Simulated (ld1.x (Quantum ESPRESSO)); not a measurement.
K (Z = 19): RRKJ pseudisation with PW91, fully relativistic reference atom.

The input file (ld1.x (Quantum ESPRESSO) 7.5):

```
&input
   title='K', zed=19., rel=2, dft='PW91', iswitch=3,
   config='[Ar] 3d-2 4s1 4p0', rel_dist='average',
   nld=5, rlderiv=4.90, eminld=-2.0, emaxld=5.0, deld=0.02
 /
 &inputp
   pseudotype=2, tm=.false., rho0=0.005, lloc=2,
   nlcc=.true., new_core_ps=.true., rcore=3.40,
   file_pseudopw='K.UPF', file_wfcaegen='ae.wfc', file_wfcncgen='nc.wfc', file_beta='beta', file_chi='chi'
 /
3
4S  1  0   1.00   0.00  4.20  4.20  0.0
4P  2  1   0.00   0.00  4.10  4.10  0.0
3D  3  2  -2.00   0.15  4.50  4.50  0.0
 &test
   configts(1)='4s1 4p0'
 /
```

Command:

```bash
ld1.x < K.in > K.out
```

The program printed (shortened: banner, matrices, multipoles, cross overlaps and the repeated all-electron block are left out):

```
[... start of the log left out ...]
     s(4P/4P) =  1.000000  <r> =   7.1960  <r2> =   60.1703  r(max) =   5.7148
     s(4P/4P) =  1.000000  <r> =   7.2247  <r2> =   60.6287  r(max) =   5.7148

     ------------------------ End of All-electron run ------------------------

     --------------------- Generating NC pseudopotential ---------------------

      Generating local pot.: lloc=2, j= 1.50, matching radius rcloc =   4.5000

      Generating local pot.: lloc=2, j= 2.50, matching radius rcloc =   4.5000

      Computing core charge for nlcc:

       r > 3.42 : true rho core
      Core charge pseudized with two Bessel functions
      Integrated core pseudo-charge :   1.88

     Fully relativistic calculation: |psi|^2

     Wfc 4S LC norm =  0.99999041 SC norm =  0.00000880 missing  0.00000079

     Wfc 4P LC norm =  0.99999543 SC norm =  0.00000446 missing  0.00000010

     Wfc 4P LC norm =  0.99999546 SC norm =  0.00000329 missing  0.00000125
     Message from routine compute phi:
     negative determinant

      ld=   0.000481 f2ae  0.083249 faenor  0.372942
           0        1166        1165   100.03909112313582

 %%%%%%%%%%%%%%%%%%%%%%%%%%%%%%%%%%%%%%%%%%%%%%%%%%%%%%%%%%%%%%%%%%%%%%%%%%%%%%
     Error in routine compute_chi (1):
     n is too large
 %%%%%%%%%%%%%%%%%%%%%%%%%%%%%%%%%%%%%%%%%%%%%%%%%%%%%%%%%%%%%%%%%%%%%%%%%%%%%%

     stopping ...
```

The run stopped because the Bessel-function wave could not be built (negative determinant in compute_phi), and the routine for χ then failed on it.

The run took about 0.1 s on one core of a shared server CPU.
